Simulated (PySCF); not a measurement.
Electron correlation in Bi (bismuth, neutral)

[Xe] 4f14 5d10 6s1 6p4, high-spin 4P determinant (an excited configuration). Computed with PySCF 2.14 in aug-cc-pVTZ-PP with one added diffuse shell each of d, f type with ECP60MDF (6s5p5d3f, 67 functions), with scalar relativity through the core potential. Frozen: 5s2 5p6 5d10; 5 electrons correlated.

| level | correlation energy (mhartree) |
| --- | --- |
| CCSD | -78.50 |
| (T) | -26.95 |
| CCSD(T) | -105.45 |

Diagnostics: T1 = 0.038, D1 = 0.0953, largest double amplitude 0.503.

Spin-orbit coupling is strong in this species (close to jj coupling), so the high-spin LS determinant is a model state, not a physical level. T1 exceeds 0.03, a sign that the reference determinant is poor. A double-excitation amplitude exceeds 0.15, a sign of near-degeneracy.

Cost of the coupled-cluster step: 8 s of wall time on 1 thread of Neoverse-V1 (shared host), for 5 correlated electrons.

Spin-orbit coupling is strong in this species, so the high-spin LS determinant is a model state.
